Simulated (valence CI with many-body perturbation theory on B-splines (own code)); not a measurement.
# Forbidden lines of Lv CXII

Calculated by valence CI with perturbative core correlation (CI+MBPT): three valence electrons over a frozen Dirac-Fock core [He], radial functions for each j: 11 s, 11 p, 10 d, 8 f, 5 g, 2 h, with the one-electron correlation potential Σ1, the two-electron term Σ2, the three-electron term Σ3, Breit, model QED; selected CI, second order for the rest, scaled by the run's own slope (own B-spline code, finite nucleus).

No measured spectrum was set against this ion. As an estimate, large intervals hold to a few tenths of a per cent, small ones and those within an open d or f shell to about a per cent. The start configuration was taken from a lighter ion of the sequence.

Lines 1 to 50 of 120 in falling wavelength, among levels below 440040 × 10³ cm⁻¹, chosen from the decays that carry over 1 % of a level's rate. Wavelengths and rates use the calculated energies. Electric multipoles are in the length gauge, E1 and E2 with the static RPA response of the core. Weak lines are less certain than strong ones. Lines between different terms over intervals too small for the method are left out, as are lines whose strength nearly cancels.

Levels are named by their leading jj configuration (3d3/2^4 stands for four electrons in 3d with j = 3/2), which in mixed levels can hold well under half, so a name can repeat and another be missing. Letters in brackets count levels of one name in rising energy.

| λ vac (Å) | Upper | Lower | Type | A (s⁻¹) | Branch % |
| --- | --- | --- | --- | --- | --- |
| 0.9948 | (2s 2p1/2 5g9/2) J=7/2 | (2s 2p1/2 3d5/2) J=3/2 | E2 | 1.78e+13 | 2.6 |
| 0.9942 | (2p1/2^2 5g9/2) J=9/2 | (2p1/2^2 3d5/2) J=5/2 | E2 | 2.14e+13 | 3.1 |
| 0.9942 | (2s 2p1/2 5g9/2) J=9/2 [b] | (2s 2p1/2 3d5/2) J=5/2 [b] | E2 | 1.72e+13 | 2.5 |
| 0.9933 | (2s 2p1/2 5g9/2) J=9/2 [a] | (2s 2p1/2 3d5/2) J=5/2 [a] | E2 | 1.97e+13 | 2.8 |
| 0.9929 | (2s^2 5g9/2) J=9/2 | (2s^2 3d5/2) J=5/2 | E2 | 2.14e+13 | 3.1 |
| 0.9928 | (2s 2p1/2 5g9/2) J=11/2 | (2s 2p1/2 3d5/2) J=7/2 | E2 | 2.14e+13 | 3.1 |
| 0.9375 | (2s 2p1/2 5g7/2) J=5/2 | (2s 2p1/2 3d3/2) J=1/2 | E2 | 1.35e+13 | 1.9 |
| 0.9369 | (2s 2p1/2 5g7/2) J=7/2 [b] | (2s 2p1/2 3d3/2) J=3/2 [b] | E2 | 1.45e+13 | 2.0 |
| 0.9367 | (2p1/2^2 5g7/2) J=7/2 | (2p1/2^2 3d3/2) J=3/2 | E2 | 2.03e+13 | 2.8 |
| 0.9360 | (2s 2p1/2 5g7/2) J=7/2 [a] | (2s 2p1/2 3d3/2) J=3/2 [a] | E2 | 1.90e+13 | 2.6 |
| 0.9356 | (2s^2 5g7/2) J=7/2 | (2s^2 3d3/2) J=3/2 | E2 | 2.00e+13 | 2.8 |
| 0.9355 | (2s 2p1/2 5g7/2) J=9/2 | (2s 2p1/2 3d3/2) J=5/2 | E2 | 2.02e+13 | 2.8 |
| 0.9214 | (2p1/2^2 4f5/2) J=5/2 | (2p1/2^2 3p1/2) J=1/2 | E2 | 3.13e+13 | 1.3 |
| 0.9202 | (2s^2 4f5/2) J=5/2 | (2s^2 3p1/2) J=1/2 | E2 | 2.93e+13 | 1.2 |
| 0.9194 | (2s 2p1/2 4f5/2) J=5/2 [a] | (2s 2p1/2 3p1/2) J=1/2 [a] | E2 | 2.67e+13 | 1.1 |
| 0.9186 | (2s 2p1/2 4f5/2) J=7/2 | (2s 2p1/2 3p1/2) J=3/2 | E2 | 3.18e+13 | 1.3 |
| 0.8973 | (2s 2p1/2 2p3/2) J=3/2 [a] | (2s 2p1/2^2) J=1/2 | M1 | 1.15e+13 | 48.2 |
| 0.8954 | (2s 2p1/2 2p3/2) J=5/2 | (2s 2p1/2^2) J=1/2 | E2 | 5.66e+11 | 77.4 |
| 0.8837 | (2s^2 2p3/2) J=3/2 | (2s^2 2p1/2) J=1/2 | M1 | 9.73e+12 | 27.5 |
| 0.8837 | (2s^2 2p3/2) J=3/2 | (2s^2 2p1/2) J=1/2 | E2 | 7.24e+11 | 2.0 |
| 0.8824 | (2s 2p3/2^2) J=5/2 | (2s 2p1/2 2p3/2) J=5/2 | M1 | 9.39e+12 | 1.9 |
| 0.8822 | (2s 2p3/2 3p3/2) J=7/2 | (2s 2p1/2 3p3/2) J=5/2 | M1 | 1.01e+13 | 3.3 |
| 0.8814 | (2s 2p3/2 3d5/2) J=9/2 | (2s 2p1/2 3d5/2) J=7/2 | M1 | 1.01e+13 | 46.5 |
| 0.8806 | (2s 2p3/2^2) J=5/2 | (2s 2p1/2 2p3/2) J=3/2 [a] | M1 | 7.37e+12 | 1.5 |
| 0.8672 | (2s 2p1/2 2p3/2) J=5/2 | (2s^2 2p1/2) J=1/2 | M2 | 1.62e+11 | 22.2 |
| 0.5993 | (2s 2p1/2 3p1/2) J=1/2 [a] | (2s 2p1/2 2p3/2) J=3/2 [a] | E2 | 2.53e+13 | 1.4 |
| 0.5978 | (2s^2 3p1/2) J=1/2 | (2s^2 2p3/2) J=3/2 | E2 | 3.14e+13 | 9.8 |
| 0.5978 | (2s^2 3p1/2) J=1/2 | (2s^2 2p3/2) J=3/2 | M1 | 7.50e+12 | 2.3 |
| 0.5025 | (2s 2p1/2 3p3/2) J=3/2 [a] | (2s 2p1/2 2p3/2) J=3/2 [b] | E2 | 5.98e+12 | 1.1 |
| 0.5020 | (2s 2p1/2 3p3/2) J=5/2 | (2s 2p1/2 2p3/2) J=3/2 [b] | E2 | 6.03e+12 | 2.0 |
| 0.5013 | (2p1/2^2 3p3/2) J=3/2 | (2p1/2^2 2p3/2) J=3/2 | E2 | 2.31e+13 | 1.9 |
| 0.4986 | (2s 2p1/2 3p3/2) J=5/2 | (2s 2p1/2 2p3/2) J=5/2 | E2 | 1.32e+13 | 4.5 |
| 0.4986 | (2s 2p1/2 3p3/2) J=3/2 [a] | (2s 2p1/2 2p3/2) J=3/2 [a] | E2 | 1.69e+13 | 3.2 |
| 0.4985 | (2s 2p3/2 3p3/2) J=7/2 | (2s 2p3/2^2) J=5/2 | E2 | 1.71e+13 | 5.6 |
| 0.4983 | (2s 2p1/2 3p3/2) J=3/2 [b] | (2s 2p1/2 2p3/2) J=5/2 | E2 | 1.27e+13 | 1.3 |
| 0.4982 | (2p1/2 2p3/2 3p3/2) J=1/2 [b] | (2p1/2 2p3/2^2) J=5/2 | E2 | 2.90e+13 | 1.1 |
| 0.4981 | (2s^2 3p3/2) J=3/2 | (2s^2 2p3/2) J=3/2 | E2 | 2.37e+13 | 6.3 |
| 0.4981 | (2s 2p3/2 3p3/2) J=1/2 [b] | (2s 2p3/2^2) J=3/2 | E2 | 3.00e+13 | 1.4 |
| 0.4970 | (2s 2p3/2 3p3/2) J=1/2 [a] | (2s 2p3/2^2) J=5/2 | E2 | 2.77e+13 | 1.2 |
| 0.4810 | (2s 2p3/2 3d5/2) J=9/2 | (2s 2p3/2^2) J=5/2 | M2 | 3.44e+12 | 15.8 |
| 0.3670 | (2s 2p1/2 4p3/2) J=3/2 [a] | (2s 2p1/2 2p3/2) J=3/2 [a] | E2 | 6.55e+12 | 1.1 |
| 0.3669 | (2s 2p1/2 4p3/2) J=5/2 | (2s 2p1/2 2p3/2) J=5/2 | E2 | 5.25e+12 | 1.9 |
| 0.3666 | (2s^2 4p3/2) J=3/2 | (2s^2 2p3/2) J=3/2 | E2 | 9.25e+12 | 3.0 |
| 0.3644 | (2p1/2^2 4f5/2) J=5/2 | (2p1/2^2 2p3/2) J=3/2 | E2 | 2.54e+13 | 1.1 |
| 0.3632 | (2s 2p1/2 4f7/2) J=7/2 [a] | (2s 2p1/2 2p3/2) J=3/2 [b] | E2 | 2.77e+13 | 1.2 |
| 0.3629 | (2s 2p1/2 4f7/2) J=5/2 | (2s 2p1/2 2p3/2) J=1/2 | E2 | 6.88e+13 | 3.0 |
| 0.3628 | (2s 2p1/2 4f7/2) J=7/2 [b] | (2s 2p1/2 2p3/2) J=3/2 [b] | E2 | 5.82e+13 | 2.6 |
| 0.3628 | (2p1/2^2 4f7/2) J=7/2 | (2p1/2^2 2p3/2) J=3/2 | E2 | 1.03e+14 | 4.5 |
| 0.3624 | (2s^2 4f5/2) J=5/2 | (2s^2 2p3/2) J=3/2 | E2 | 2.58e+13 | 1.0 |
| 0.3611 | (2s 2p1/2 4f7/2) J=7/2 [a] | (2s 2p1/2 2p3/2) J=3/2 [a] | E2 | 7.64e+13 | 3.4 |

The run behind this needed 2.7 min of wall time on one thread of Intel Xeon Platinum 8259CL (Skylake/Cascade Lake). The host was shared with other jobs, which can slow a run.
